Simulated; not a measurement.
Reaction (ligand exchange at a B–C bond): `BCBF` + `[SiH3]C[AsH2]` → `B[AsH]C[SiH3]` + `CBF`

Calculated with an electronic-structure code (gas phase, PBE0-D4/def2-TZVP geometries, no zero-point term in ΔE). CCSD(T)/CBS adds triple-zeta CCSD(T) − MP2 to the extrapolated MP2 energy (def2 sets, frozen cores). This one scheme is used for every species. DFT in def2-TZVPP. For As outer-core shells are correlated without core-valence functions, which leaves a few kJ/mol of doubt a bond. Scalar relativity is left out up to krypton. Each species was taken in one conformer, which may not be the lowest.

`BCBF`:

```xyz
9

B    -1.285    0.017    0.281
C     0.033   -0.542   -0.311
B     1.194    0.456   -0.020
F     1.752    1.128   -1.016
H    -1.398    0.156    1.465
H    -2.195    0.342   -0.425
H     0.297   -1.411    0.313
H    -0.020   -0.810   -1.367
H     1.622    0.665    1.080
```

`[SiH3]C[AsH2]`:

Z-matrix (Å, degrees):
```
Si
C 1 1.867
H 1 1.487 2 109.7
H 1 1.491 2 111.7 3 120.3
H 1 1.487 2 109.7 3 -119.5
As 2 1.981 1 114.3 3 59.8
H 2 1.093 1 111.0 3 -60.9
H 2 1.093 1 111.0 3 -179.5
H 6 1.526 2 95.8 1 -45.9
H 6 1.526 2 95.8 1 46.2
```

`B[AsH]C[SiH3]`:

Z-matrix (Å, degrees):
```
C
As 1 1.971
Si 1 1.868 2 111.9
H 1 1.091 2 108.3 3 124.3
H 1 1.093 2 105.9 3 -120.6
B 2 1.972 1 104.6 3 61.0
H 2 1.515 1 100.9 3 -43.2
H 3 1.488 1 108.9 2 -60.6
H 3 1.491 1 112.2 2 178.7
H 3 1.487 1 109.7 2 58.1
H 6 1.195 2 119.3 1 39.7
H 6 1.193 2 119.4 1 -150.6
```

`CBF`:

Z-matrix (Å, degrees):
```
C
B 1 1.553
H 1 1.096 2 109.6
H 1 1.091 2 114.0 3 122.5
H 1 1.096 2 109.7 3 -114.9
F 2 1.327 1 120.6 3 -122.2
H 2 1.202 1 123.5 3 57.8
```

| species | r2SCAN-D4 energy (Eh) |
| --- | --- |
| `BCBF` | -190.66143 |
| `[SiH3]C[AsH2]` | -2567.63347 |
| `B[AsH]C[SiH3]` | -2593.05590 |
| `CBF` | -165.24304 |

Problem. Work out ΔE.

Solution. ΔE = (-2593.05590) + (-165.24304) − (-190.66143) − (-2567.63347) = -0.00404 Eh = -10.6 kJ/mol. CCSD(T)/CBS gives -12.4 kJ/mol.

Largest T1 diagnostic among the species: 0.014.

The D4 term adds −3.2 kJ/mol with B3LYP and −1.9 kJ/mol with PBE0; it sums over pairs of atoms, weighted by their polarisabilities, and B3LYP, whose exchange is more repulsive, gets the larger term. In def2-TZVPP, CCSD(T) changes the Hartree–Fock value by −9.4 kJ/mol (the triples alone add −1.9 kJ/mol) and MP2 changes it by −10.9 kJ/mol.

B3LYP here is the variant with VWN-RPA as its local correlation; programs differ in this.

Wall-clock times of runs on species here (7 to 12 atoms): PBE0-D4/def2-TZVPP single point (4 runs), 1.7 to 5.5 s each on 2 to 4 threads; r2SCAN-D4/def2-TZVPP single point (4 runs), 2.3 to 8.5 s each on 2 to 4 threads; PBE0-D4/def2-TZVP relaxation (4 runs), 18 s to 2.7 min each on 2 to 4 threads; PBE0-D4/def2-TZVP vibrational analysis (3 runs), 48 s to 3.5 min each on 2 threads; CCSD(T)/def2-TZVPP single point (4 runs), 12 s to 2.7 min each on 2 to 4 threads. They ran on various AMD EPYC and Arm Neoverse processors. The hosts were shared, and the program was a development build.
